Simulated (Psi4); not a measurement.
C2H6N (SMILES [CH2-]CN), charge -1, singlet, at a GFN2-xTB geometry (a gas-phase anion, which may not be bound at this level).

Psi4 was given this input:
```
memory 2 GB

molecule {
-1 1
C     1.34206891   -0.30342750   -0.00661096
C     0.14876589    0.55092354   -0.00453656
N    -1.30721820   -0.07433856    0.00884616
H     1.32777328   -0.97632740    0.89192972
H     1.31633528   -0.98796197   -0.89606266
H     0.10851373    1.19267402   -0.89918986
H     0.11990906    1.20426517    0.88213160
H    -1.32833243   -0.69336521    0.82186557
H    -1.33868028   -0.70389088   -0.79571234
}

set {
  basis def2-svp
  freeze_core true
}

energy('mp2')
print_variables()
```

Q: What does this run give for the MP2 correlation energy, nuclear repulsion energy?

A: 
| Property | Value |
|---|---|
| MP2 correlation energy | -0.4757 Eh |
| nuclear repulsion energy | 74.5428 Eh |

A gas-phase anion may not be bound at this level; its electronic energies then depend strongly on the basis, and def2-SVP has no diffuse functions. The nuclear repulsion energy depends only on the geometry.
